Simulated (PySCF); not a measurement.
Compound: Ta(C5H4Me)2(CN)2, C14H14N2Ta (doublet state).
Bonds: Ta1–C2, Ta1–C4, Ta1–C5, Ta1–C6, Ta1–C7, Ta1–C15, Ta1–C17, Ta1–C18, Ta1–C19, Ta1–C20, Ta1–C28, Ta1–C30, C2–C3, C2–C4, C2–C7, C4–C5, C5–C6, C6–C7, C15–C16, C15–C17, C15–C20, C17–C18, C18–C19, C19–C20, C28–N29, C30–N31. Hydrogens: H8, H9, H10 on C3; H11 on C4; H12 on C5; H13 on C6; H14 on C7; H21, H22, H23 on C16; H24 on C17; H25 on C18; H26 on C19; H27 on C20.

Level of theory: PBE0-D3(BJ)/def2-SVP geometry optimisation, gas phase, def2 core potentials past Kr (PySCF).

(1) List the bond lengths, angles and torsions at this level.

Answers

(1) 
| bond | length (Å) |
| --- | --- |
| Ta1–C2 | 2.418 |
| Ta1–C4, Ta1–C7, Ta1–C20 | 2.417 |
| Ta1–C5, Ta1–C6, Ta1–C18 | 2.403 |
| Ta1–C15 | 2.398 |
| Ta1–C17 | 2.366 |
| Ta1–C19 | 2.446 |
| Ta1–C28, Ta1–C30 | 2.151 |
| C2–C3, C15–C16 | 1.493 |
| C2–C4 and 3 like bonds | 1.428 |
| C3–H8 and 5 like bonds | 1.100 |
| C4–C5, C6–C7, C19–C20 | 1.414 |
| C4–H11 and 3 like bonds | 1.089 |
| C5–C6 | 1.424 |
| C5–H12 and 3 like bonds | 1.089 |
| C17–C18 | 1.427 |
| C18–C19 | 1.415 |
| C28–N29, C30–N31 | 1.168 |

Bonds in one row agree within 0.01 Å and their mean is given. A selection of angles:
| angle | degrees |
| --- | --- |
| C2–Ta1–C4 | 34.4 |
| C2–Ta1–C5 | 57.2 |
| C2–Ta1–C15 | 147.0 |
| C2–Ta1–C17 | 139.7 |
| C2–Ta1–C18 | 143.6 |
| C2–Ta1–C19 | 155.8 |
| C2–Ta1–C20 | 159.2 |
| C2–Ta1–C28 | 82.1 |
| C2–Ta1–C30 | 83.2 |
| C4–Ta1–C5 | 34.1 |
| C4–Ta1–C6 | 56.9 |
| C4–Ta1–C7 | 56.8 |
| C4–Ta1–C15 | 149.5 |
| C4–Ta1–C17 | 118.1 |
| C4–Ta1–C18 | 109.3 |
| C4–Ta1–C19 | 129.5 |
| C4–Ta1–C20 | 163.3 |
| C4–Ta1–C28 | 77.7 |
| C4–Ta1–C30 | 117.0 |
| C5–Ta1–C6 | 34.4 |
| C5–Ta1–C15 | 115.3 |
| C5–Ta1–C17 | 86.1 |
| C5–Ta1–C18 | 90.1 |
| C5–Ta1–C19 | 122.2 |
| C5–Ta1–C20 | 142.6 |
| C5–Ta1–C28 | 107.2 |
| C5–Ta1–C30 | 133.5 |
| C6–Ta1–C15 | 97.7 |
| C6–Ta1–C17 | 83.4 |
| C6–Ta1–C18 | 105.8 |
| C6–Ta1–C19 | 138.5 |
| C6–Ta1–C20 | 132.2 |
| C6–Ta1–C30 | 105.3 |
| C7–Ta1–C15 | 112.9 |
| C7–Ta1–C17 | 113.3 |
| C7–Ta1–C18 | 139.9 |
| C7–Ta1–C19 | 169.4 |
| C7–Ta1–C20 | 139.6 |
| C7–Ta1–C28 | 115.4 |
| C15–Ta1–C17 | 34.8 |
| C15–Ta1–C28 | 127.6 |
| C17–Ta1–C18 | 34.8 |
| C17–Ta1–C28 | 128.6 |
| C18–Ta1–C28 | 94.4 |

Dihedral angles: C4–Ta1–C2–C3 -123° (anticlinal); C2–Ta1–C5–C4 37° (synclinal); C2–Ta1–C6–C5 79° (synclinal); C2–Ta1–C15–C16 -19° (synperiplanar); C2–Ta1–C17–C15 -125° (anticlinal); C2–Ta1–C18–C17 -108° (anticlinal); C2–Ta1–C19–C18 -102° (anticlinal); C2–Ta1–C20–C15 110° (anticlinal). The mirror-image conformer, all signs reversed, is as good.

The C–C distances run from 1.413 Å (C6–C7) to 1.493 Å (C15–C16), a spread of 0.080 Å. Of the pairs four or more bonds apart, H10···C28 is among the closest relative to their van der Waals radii: 2.80 Å, 96 % of the sum of Bondi's values. The 12 C–Ta bonds span 2.150 Å (Ta1–C30) to 2.446 Å (Ta1–C19), a spread of 0.296 Å. Ta1 (tantalum bonded to 12 C) has angles from 33.8° to 169.4°.

Point group: C1 (no symmetry element, even within 0.4 Å). Whether it is a minimum is left open (no frequencies). ⟨S²⟩ = 0.760 (exact for a doublet: 0.75).

Cost: the PBE0-D3(BJ)/def2-SVP geometry optimisation behind this (31 atoms in its input) needed 66 min (wall time) on one thread of Arm Neoverse V1, with a peak memory of 2 GiB. The host was shared with other jobs, which can slow a run.
